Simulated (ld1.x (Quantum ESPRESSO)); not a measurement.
BLYP TM dataset for Ga, scalar-relativistic all-electron reference.

Input for ld1.x (Quantum ESPRESSO) 7.5:

```
&input
   title='Ga', zed=31., rel=1, dft='BLYP', iswitch=3,
   config='[Ar] 3d10 4s2 4p1',
   nld=3, rlderiv=1.90, eminld=-3.0, emaxld=5.0, deld=0.02
 /
 &inputp
   pseudotype=2, tm=.true., lloc=0,
   nlcc=.false.,
   file_pseudopw='Ga.UPF', file_wfcaegen='ae.wfc', file_wfcncgen='nc.wfc', file_beta='beta', file_chi='chi'
 /
3
4P  2  1   1.00   0.00  1.75  1.75  0.0
3D  3  2  10.00   0.00  0.95  0.95  0.0
4S  1  0   2.00   0.00  1.40  1.40  0.0
 &test
   configts(1)='3d10 4s2 4p1'
 /
```

Command:

```bash
ld1.x < Ga.in > Ga.out
```

Resulting log (shortened: banner, matrices, multipoles, cross overlaps and the repeated all-electron block are left out):

```
Program LD1 v.7.5
     --------------------------- All-electron run ----------------------------

     Ga
     scalar relativistic calculation

     atomic number is 31.00
     dft =BLYP   lsd =0 sic =0 latt =0  beta=0.20 tr2=1.0E-14
     Exchange-correlation= BLYP
                           (   1   3   1   3   0   0   0)
     mesh =1205 r(mesh) = 101.09016 a.u. xmin = -7.00 dx = 0.01250
     1 Ry =  13.60569312 eV, c = 137.03599908

     n l     nl                  e(Ry)          e(Ha)          e(eV)
     1 0     1S 1( 2.00)      -752.0903      -376.0451    -10232.7096
     2 0     2S 1( 2.00)       -92.7929       -46.3965     -1262.5122
     2 1     2P 1( 6.00)       -80.7949       -40.3975     -1099.2710
     3 0     3S 1( 2.00)       -10.8635        -5.4317      -147.8051
     3 1     3P 1( 6.00)        -7.2496        -3.6248       -98.6355
     3 2     3D 1(10.00)        -1.3994        -0.6997       -19.0402
     4 0     4S 1( 2.00)        -0.6546        -0.3273        -8.9058
     4 1     4P 1( 1.00)        -0.1848        -0.0924        -2.5137

     final scf error:  7.7E-15 reached in  32 iterations

     Etot =   -3888.657604 Ry,   -1944.328802 Ha,  -52907.882016 eV

     Ekin =    3954.971672 Ry,    1977.485836 Ha,   53810.130879 eV
     Encl =   -9370.222036 Ry,   -4685.111018 Ha, -127488.365514 eV
     Eh   =    1678.309326 Ry,     839.154663 Ha,   22834.561650 eV
     Exc  =    -151.716565 Ry,     -75.858283 Ha,   -2064.209032 eV

     normalization and overlap integrals

     s(1S/1S) =  1.000000  <r> =   0.0486  <r2> =    0.0032  r(max) =   0.0319
     s(2S/2S) =  1.000000  <r> =   0.2179  <r2> =    0.0560  r(max) =   0.1833
     s(2P/2P) =  1.000000  <r> =   0.1907  <r2> =    0.0446  r(max) =   0.1464
     s(3S/3S) =  1.000000  <r> =   0.6519  <r2> =    0.4909  r(max) =   0.5647
     s(3P/3P) =  1.000000  <r> =   0.6792  <r2> =    0.5445  r(max) =   0.5647
     s(3D/3D) =  1.000000  <r> =   0.8114  <r2> =    0.8652  r(max) =   0.5305
     s(4S/4S) =  1.000000  <r> =   2.3358  <r2> =    6.3614  r(max) =   1.8748
     s(4P/4P) =  1.000000  <r> =   3.4459  <r2> =   14.4322  r(max) =   2.5307

     ------------------------ End of All-electron run ------------------------

     --------------------- Generating NC pseudopotential ---------------------

      Generating local pot.: lloc=0, matching radius rcloc =   1.4000

      Wfc   4P  rcut= 1.761  Using Troullier-Martins method

      Wfc   3D  rcut= 0.943  Using Troullier-Martins method

     ------------------- End of pseudopotential generation -------------------

     Computing logarithmic derivative in   1.91034
     Message from routine run_pseudo:
     Warning: convergence not achieved
     Computing logarithmic derivative in   1.91034
     Computing the partial wave expansion
       no projector for channel:   0
     R is outside the sphere for l=    1 j= 0.00
     R is outside the sphere for l=    2 j= 0.00

     ---------------------- Testing the pseudopotential ----------------------

     Ga
     scalar relativistic calculation

     atomic number is 31.00   valence charge is 13.00
     dft =BLYP   lsd =0 sic =0 latt =0  beta=0.20 tr2=1.0E-14
     mesh =1205 r(mesh) = 101.09016 xmin = -7.00 dx = 0.01250

     n l     nl             e AE (Ry)        e PS (Ry)    De AE-PS (Ry)
     3 2     3D   1(10.00)       -1.39943       -1.39945        0.00002
     1 0     4S   1( 2.00)       -0.65457       -0.65456       -0.00000
     2 1     4P   1( 1.00)       -0.18475       -0.18475       -0.00000

     eps = 2.7E-11  iter =201

     Etot =   -3888.657604 Ry,   -1944.328802 Ha,  -52907.882016 eV
     Etotps =  -152.571466 Ry,     -76.285733 Ha,   -2075.840543 eV

     Ekin =     225.256206 Ry,     112.628103 Ha,    3064.766811 eV
     Encl =    -262.610710 Ry,    -131.305355 Ha,   -3573.000735 eV
     Ehrt =     143.125406 Ry,      71.562703 Ha,    1947.320349 eV
     Ecxc =     -20.702292 Ry,     -10.351146 Ha,    -281.669038 eV
     Epseu=    -237.640075 Ry,    -118.820037 Ha,   -3233.257930 eV

     ---------------------- End of pseudopotential test ----------------------
```

Generation and configuration tests took about 4.2 s on one core of a shared server CPU.

Transferability test of the new file with ld1.x, input:

```
&input
   title='Ga', zed=31., rel=1, dft='BLYP', iswitch=2,
   config='[Ar] 3d10 4s2 4p1'
 /
 &test
   file_pseudo='Ga.UPF', nconf=8,
   configts(1)='3d10 4s2 4p1',
   configts(2)='3d10 4s2 4p0',
   configts(3)='3d10 4s1 4p0',
   configts(4)='3d10 4s0 4p0',
   configts(5)='3d9 4s0 4p0',
   configts(6)='3d10 4s1 4p1',
   configts(7)='3d10 4s1 4p2',
   configts(8)='3d9 4s2 4p2'
 /
```

```bash
ld1.x < Ga.test.in > Ga.test.out
```

Pseudopotential blocks of its output, shortened (energy terms left out; the distinct warnings before each block abridged to one line each):

```
     Warning: convergence not achieved
     ---------------------- Testing the pseudopotential ----------------------

     n l     nl             e AE (Ry)        e PS (Ry)    De AE-PS (Ry)
     3 2     3D   1(10.00)       -1.39943       -1.39945        0.00002
     1 0     4S   1( 2.00)       -0.65457       -0.65456       -0.00000
     2 1     4P   1( 1.00)       -0.18475       -0.18475       -0.00000

     eps = 4.4E-11  iter =201

     Etot =   -3888.657604 Ry,   -1944.328802 Ha,  -52907.882016 eV
     Etotps =  -152.571466 Ry,     -76.285733 Ha,   -2075.840543 eV

     ---------------------- End of pseudopotential test ----------------------

          Warning: convergence not achieved
     ---------------------- Testing the pseudopotential ----------------------

     n l     nl             e AE (Ry)        e PS (Ry)    De AE-PS (Ry)
     3 2     3D   1(10.00)       -2.00887       -2.00423       -0.00464
     1 0     4S   1( 2.00)       -1.20306       -1.20266       -0.00040
     2 1     4P   1( 0.00)       -0.66970       -0.66950       -0.00020

     eps = 7.1E-11  iter =201

     Etot =   -3888.240938 Ry,   -1944.120469 Ha,  -52902.212986 eV
     Etotps =  -152.154808 Ry,     -76.077404 Ha,   -2070.171625 eV
     dEtot_ae =       0.416666 Ry
     dEtot_ps =       0.416658 Ry,   Delta E=       0.000008 Ry

     ---------------------- End of pseudopotential test ----------------------

          Warning: convergence not achieved
     ---------------------- Testing the pseudopotential ----------------------

     n l     nl             e AE (Ry)        e PS (Ry)    De AE-PS (Ry)
     3 2     3D   1(10.00)       -2.88906       -2.87796       -0.01111  !
     1 0     4S   1( 1.00)       -1.93016       -1.92780       -0.00236
     2 1     4P   1( 0.00)       -1.31807       -1.31618       -0.00190

     eps = 1.4E-10  iter =201

     Etot =   -3886.679876 Ry,   -1943.339938 Ha,  -52880.973656 eV
     Etotps =  -150.594849 Ry,     -75.297425 Ha,   -2048.947307 eV
     dEtot_ae =       1.977728 Ry
     dEtot_ps =       1.976616 Ry,   Delta E=       0.001112 Ry

     ---------------------- End of pseudopotential test ----------------------

          ---------------------- Testing the pseudopotential ----------------------

     n l     nl             e AE (Ry)        e PS (Ry)    De AE-PS (Ry)
     3 2     3D   1(10.00)       -3.85705       -3.84044       -0.01661  !
     1 0     4S   1( 0.00)       -2.71853       -2.71336       -0.00517  !
     2 1     4P   1( 0.00)       -2.03528       -2.02810       -0.00718  !

     eps = 6.7E-16  iter = 15

     Etot =   -3884.361244 Ry,   -1942.180622 Ha,  -52849.427062 eV
     Etotps =  -148.279949 Ry,     -74.139974 Ha,   -2017.451481 eV
     dEtot_ae =       4.296360 Ry
     dEtot_ps =       4.291517 Ry,   Delta E=       0.004843 Ry

     ---------------------- End of pseudopotential test ----------------------

          Warning: n=3, l=2 expected 0 nodes, found 1
     ---------------------- Testing the pseudopotential ----------------------

     n l     nl             e AE (Ry)        e PS (Ry)    De AE-PS (Ry)
     3 2     3D   1( 9.00)       -5.56173       -5.65010        0.08837  !
     1 0     4S   1( 0.00)       -3.78120       -3.78578        0.00458
     2 1     4P   1( 0.00)       -2.99397       -2.96730       -0.02666  !

     eps = 2.2E-15  iter = 15

     Etot =   -3879.668291 Ry,   -1939.834145 Ha,  -52785.576182 eV
     Etotps =  -143.553830 Ry,     -71.776915 Ha,   -1953.149354 eV
     dEtot_ae =       8.989313 Ry
     dEtot_ps =       9.017636 Ry,   Delta E=      -0.028323 Ry

     ---------------------- End of pseudopotential test ----------------------

          Warning: convergence not achieved
     ---------------------- Testing the pseudopotential ----------------------

     n l     nl             e AE (Ry)        e PS (Ry)    De AE-PS (Ry)
     3 2     3D   1(10.00)       -2.14248       -2.13981       -0.00267
     1 0     4S   1( 1.00)       -1.28365       -1.28296       -0.00070
     2 1     4P   1( 1.00)       -0.73152       -0.73107       -0.00046

     eps = 2.5E-10  iter =201

     Etot =   -3887.698171 Ry,   -1943.849085 Ha,  -52894.828264 eV
     Etotps =  -151.612247 Ry,     -75.806124 Ha,   -2062.789711 eV
     dEtot_ae =       0.959433 Ry
     dEtot_ps =       0.959219 Ry,   Delta E=       0.000215 Ry

     ---------------------- End of pseudopotential test ----------------------

          Warning: convergence not achieved
     ---------------------- Testing the pseudopotential ----------------------

     n l     nl             e AE (Ry)        e PS (Ry)    De AE-PS (Ry)
     3 2     3D   1(10.00)       -1.53630       -1.53747        0.00117
     1 0     4S   1( 1.00)       -0.73574       -0.73553       -0.00021
     2 1     4P   1( 2.00)       -0.23861       -0.23853       -0.00008

     eps = 9.2E-11  iter =201

     Etot =   -3888.173704 Ry,   -1944.086852 Ha,  -52901.298230 eV
     Etotps =  -152.087607 Ry,     -76.043804 Ha,   -2069.257311 eV
     dEtot_ae =       0.483899 Ry
     dEtot_ps =       0.483859 Ry,   Delta E=       0.000041 Ry

     ---------------------- End of pseudopotential test ----------------------

          Warning: convergence not achieved
     ---------------------- Testing the pseudopotential ----------------------

     n l     nl             e AE (Ry)        e PS (Ry)    De AE-PS (Ry)
     3 2     3D   1( 9.00)       -2.05354       -2.14860        0.09506  !
     1 0     4S   1( 2.00)       -0.82880       -0.83126        0.00246
     2 1     4P   1( 2.00)       -0.27728       -0.27434       -0.00294

     eps = 5.2E-11  iter =201

     Etot =   -3887.166547 Ry,   -1943.583274 Ha,  -52887.595162 eV
     Etotps =  -151.034137 Ry,     -75.517068 Ha,   -2054.924116 eV
     dEtot_ae =       1.491056 Ry
     dEtot_ps =       1.537329 Ry,   Delta E=      -0.046273 Ry

     ---------------------- End of pseudopotential test ----------------------
```
